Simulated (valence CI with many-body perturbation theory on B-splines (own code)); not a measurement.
Results of a calculation; reference values are marked as such.
Sensitivity of CI+MBPT for Th LXXVI

Level of theory: configuration interaction combined with many-body perturbation theory (CI+MBPT): five valence electrons over a frozen Dirac-Fock core [Ne], a basis of 6 s, 6 p, 5 d, 3 f, 1 g functions for each j, with the one-electron correlation potential Σ1, the two-electron term Σ2, the three-electron term Σ3, Breit, model QED; selected CI, second order for the rest, scaled by the run's own slope (own B-spline code, finite nucleus).

No measured spectrum was set against this ion. As an estimate, large intervals hold to a few tenths of a per cent, small ones and those within an open d or f shell to about a per cent. Among the levels kept, up to 800 cm⁻¹ of a level comes from second order outside the variational space, and about a tenth of that is noise between levels of different J, which matters for small intervals.

The reference run has the lowest level (3s^2 3p1/2^2 3p3/2) J=3/2 and an ionisation energy of 9695.48 eV. Its largest variational space holds 10000 state functions.

Levels are named by their leading jj configuration (3d3/2^4 stands for four electrons in 3d with j = 3/2), which in mixed levels can hold well under half, so a name can repeat and another be missing. Letters in brackets count levels of one name in rising energy.

Changed runs:
A. orbitals per symmetry with explicit Σ2 and valence Breit (the others get mean screening factors) 5 → 7
B. Davidson tolerance 2e-05 → 0.0003
C. highest l with Σ1, explicit Σ2 and valence Breit (higher l get mean screening factors) 3 → 2
D. start configuration 3s2 3p3 → 3s2 3p4 (bad on purpose)

Excitation energies of the reference run in cm⁻¹, and shifts in cm⁻¹:

| Level | Reference | A | B | C |
| --- | --- | --- | --- | --- |
| (3s^2 3p1/2^2 3d3/2) J=3/2 | 2387970 | -1.4 | 0 | +209 |
| (3s^2 3p1/2^2 3d5/2) J=5/2 | 4154340 | +3.0 | 0 | +190 |
| (3s^2 3p1/2 3p3/2^2) J=3/2 | 7333450 | +12 | 0 | -54 |
| (3s^2 3p1/2 3p3/2^2) J=5/2 | 7448260 | +22 | 0 | -17 |
| (3s^2 3p1/2 3p3/2^2) J=1/2 | 7610570 | -11 | 0 | +18 |
| (3s 3p1/2^2 3p3/2^2) J=5/2 | 9285900 | +23 | 0 | -80 |
| (3s 3p1/2^2 3p3/2^2) J=3/2 | 9547810 | +8.5 | 0 | +45 |
| (3s 3p1/2^2 3p3/2^2) J=1/2 | 9603580 | -11 | 0 | +27 |
| (3s^2 3p1/2 3p3/2 3d3/2) J=5/2 [a] | 9684260 | +25 | 0 | +70 |
| (3s^2 3p1/2 3p3/2 3d3/2) J=1/2 [a] | 9725850 | +7.6 | 0 | +59 |
| (3s^2 3p1/2 3p3/2 3d3/2) J=3/2 [a] | 9739290 | +17 | 0 | +56 |
| (3s^2 3p1/2 3p3/2 3d3/2) J=7/2 | 9806810 | +35 | 0 | +104 |
| Ionisation energy (eV) | 9695.48 | +0.0044 | 0 | -0.012 |

No effect on these energies: B.

Run D: It gave no result: the electrons of core and valence do not add up to the charge. The program said: "core and valence hold 16 electrons, the ion has 15".

Cost: 4 of the runs behind this took 26 to 30 s of wall time each, on one thread of Arm Neoverse N1. The hosts were shared with other jobs, which can slow a run.
